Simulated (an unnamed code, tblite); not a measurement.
Cost and result up the ladder for GaH2(NCO) (CH₂GaNO) (6 atoms). The state is a singlet with charge 0. Geometry: B3LYP-D4/def2-SVP.

```xyz
6

Ga   -0.4335    1.2142    0.0925
H    -1.9185    1.4171   -0.3364
H     0.6013    2.2593    0.6093
N     0.1861   -0.5105   -0.0204
C     0.5861   -1.6386   -0.1232
O     0.9785   -2.7414   -0.2219
```

The unnamed code on 4 threads of AMD EPYC 7B13 on a shared host; xTB runs through tblite. Times are rough, summed over both states, and most runs start from the orbitals of an earlier one. PBE0-D4/def2-TZVP serves as the yardstick here, not as an exact answer. The other state is a triplet.

The xTB rows come from tblite.

xTB has no spin-polarisation term.

```tsv
level	functions	wall time
GFN2-xTB	23	-
GFN1-xTB	25	-
PBE-D4/def2-TZVP	153	2.6 s
PBE0-D4/def2-TZVP	153	3.3 s
r2SCAN-D4/def2-TZVP (with forces)	153	5.2 s
```

(1) Estimate what each level gives for the vertical triplet (eV).

Answers

(1) 
```csv
level,vertical triplet (eV),difference from PBE0-D4/def2-TZVP (eV)
GFN2-xTB,5.23,0.60
GFN1-xTB,6.25,1.62
PBE-D4/def2-TZVP,4.21,-0.43
PBE0-D4/def2-TZVP,4.63,0.00
r2SCAN-D4/def2-TZVP (with forces),4.30,-0.33
```
